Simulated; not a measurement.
Results of a calculation; reference values are marked as such.
Bk4+, 93 electrons, occupied as [Rn] 5f7 (the NIST ground configuration). Code: a radial shooting solver on a logarithmic mesh with Libxc functionals. Model: scalar-relativistic Kohn-Sham, exchange-only LDA, spin-unpolarised, spherical densities, finite nucleus; Fermi nuclear charge, rms radius 5.82 fm (estimated from 0.836 A^(1/3) + 0.57 fm).

Local quantities along the radius. ELF = 1/(1 + alpha^2) is the electron localisation function; alpha = (tau - tau_W)/tau_unif compares the Pauli kinetic energy density with that of the uniform gas. tau is taken from the large components.

```
   r/bohr * ELF (the largest magnitude, 1, reaches the edge; | marks zero)
0.0007057 |                                                      *
0.0009564 |                                                      *
 0.001307 |                                                      *
 0.001785 |                                                      *
 0.002419 |                                                      *
 0.003305 |                                                      *
 0.004479 |                                                      *
 0.006119 |                                                     *
  0.00836 |                                                 *
  0.01133 |                                    *
  0.01548 |                    *
  0.02115 |                    *
  0.02866 |                                  *
  0.03915 |                                        *
  0.05349 |                             *
  0.07249 |                   *
  0.09903 |                                 *
   0.1342 |                                   *
   0.1834 |                *
   0.2505 |                                 *
   0.3395 |                                   *
   0.4638 |                *
   0.6336 |                                *
   0.8587 |                            *
    1.173 |                       *
    1.603 |                               *
    2.172 |                     *
    2.967 |  *
    4.022 *
```

On this mesh the ELF has minima near r = 0.018, 0.072, 0.18, 0.46, 1.0 bohr, which separate the shells, and maxima near 0.039 (0.74), 0.12 (0.70), 0.29 (0.71), 0.74 (0.63), 1.6 (0.58).

Time and hardware: the run behind this took 0.24 s on one thread (processor not recorded).
